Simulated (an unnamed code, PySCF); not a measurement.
Conformers of C2H6BCl (SMILES CCBCl), B3LYP-D3(BJ)/def2-TZVP minima.

A (charge 0, multiplicity 1):
```json
[
 {"atom": "C", "x (Å)": "-1.2427", "y (Å)": "-0.0701", "z (Å)": "-0.2357"},
 {"atom": "C", "x (Å)": "0.0747", "y (Å)": "0.2739", "z (Å)": "0.4699"},
 {"atom": "B", "x (Å)": "1.3652", "y (Å)": "-0.2283", "z (Å)": "-0.2343"},
 {"atom": "Cl", "x (Å)": "2.9245", "y (Å)": "0.5182", "z (Å)": "0.1016"},
 {"atom": "H", "x (Å)": "-1.3132", "y (Å)": "0.4304", "z (Å)": "-1.2033"},
 {"atom": "H", "x (Å)": "-2.1061", "y (Å)": "0.2365", "z (Å)": "0.3569"},
 {"atom": "H", "x (Å)": "-1.3253", "y (Å)": "-1.1432", "z (Å)": "-0.4169"},
 {"atom": "H", "x (Å)": "0.1405", "y (Å)": "1.3429", "z (Å)": "0.6924"},
 {"atom": "H", "x (Å)": "0.0972", "y (Å)": "-0.2128", "z (Å)": "1.4591"},
 {"atom": "H", "x (Å)": "1.3852", "y (Å)": "-1.1475", "z (Å)": "-0.9897"}
]
```

B (charge 0, multiplicity 1):
```
atom    x (Å)    y (Å)    z (Å)
----  -------  -------  -------
C     -0.7831   0.9188  -0.2104
C     -0.3114  -0.4831   0.1740
B      1.2072  -0.8050   0.1392
Cl     2.4115   0.3892  -0.3310
H     -0.3445   1.6749   0.4423
H     -1.8686   1.0063  -0.1428
H     -0.4896   1.1673  -1.2314
H     -0.7971  -1.2440  -0.4549
H     -0.6547  -0.7464   1.1855
H      1.6302  -1.8780   0.4295
```

Run with the unnamed code with Gaussian orbitals; PySCF for the dispersion terms. Each number belongs to the level named beside it.

Problem. Put the candidates in order of electronic energy, lowest first, for BLYP-D4/def2-TZVPP.

Solution. B (0.00 kcal/mol), A (0.86 kcal/mol)
